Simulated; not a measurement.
Values are calculated unless marked as measured or tabulated.
Correlation energies from several functionals, in hartree. Species: Cs4+ [Kr] 4d10 5s2 5p3; N [He] 2s2 2p3; Hs+ [Rn] 5f14 6d5 7s2; N3+ [He] 2s2; Se+ [Ar] 3d10 4s2 4p3. Level of theory: non-relativistic Kohn-Sham, PBE, spin-polarised, spherical densities, point nucleus (a radial shooting solver on a logarithmic mesh with Libxc functionals). Every spin shell is full or empty, so the densities are truly spherical. Functionals are evaluated on that one density, not self-consistently.

functional     Cs4+         N      Hs+        N3+      Se+
PW92        -5.0575  -0.42616  -11.620   -0.29214  -2.9851
VWN5        -5.0799  -0.42858  -11.665   -0.29344  -2.9995
PZ          -5.0545  -0.42060  -11.631   -0.29173  -2.9793
Wigner      -2.6850  -0.26713  -5.7294   -0.20357  -1.6819
Chachiyo    -4.9929  -0.41254  -11.501   -0.28622  -2.9397
PBE         -2.8091  -0.17861  -7.0232  -0.098790  -1.5860
PBEsol      -3.1782  -0.21466  -7.8106   -0.12193  -1.8161
LYP         -2.6444  -0.19242  -5.9406   -0.11995  -1.5824
AM05        -4.7222  -0.37988  -11.022   -0.25631  -2.7579
TPSS        -2.8096  -0.18346  -7.0174   -0.10062  -1.5890
revTPSS     -2.8399  -0.19172  -7.0665   -0.10539  -1.6133
SCAN        -2.8063  -0.18043  -7.0931  -0.099984  -1.5934
r2SCAN      -2.8241  -0.18149  -7.0939   -0.10031  -1.6055
B95         -3.4713  -0.19051  -8.7971   -0.12505  -1.9034
Tao-Mo      -2.7182  -0.15232  -6.8995  -0.077272  -1.5143

Run times: 5 timed runs behind this needed 0.09 to 0.39 s of wall time each (median 0.2 s), on one thread (processor not recorded).
